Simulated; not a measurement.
Q: Name a neutral molecule of C, Mg, S and H with LUMO energy (B3LYP/def2-TZVPP) between -1.70 and -1.40 eV and size of the dipole moment (ωB97M-V/def2-TZVPP) between 1.30 and 1.60 D (PBE0-D4/def2-TZVP geometry).

A: `C[S][Mg][SH]` (-1.59 eV, 1.36 D); `C[S][Mg][S]C` (-1.47 eV, 1.54 D). Other molecules can fit too; these were computed, each in one conformer that needn't be the lowest.

B3LYP here is the variant with VWN-RPA as its local correlation; programs differ in this.

Wall-clock times of runs on species here: PBE0-D4/def2-TZVP relaxation (2 runs), 74 s to 1.9 min each. They ran on 2 to 4 threads of AMD EPYC 7R13 or Intel Xeon 6975P-C. Shared hosts; development build.
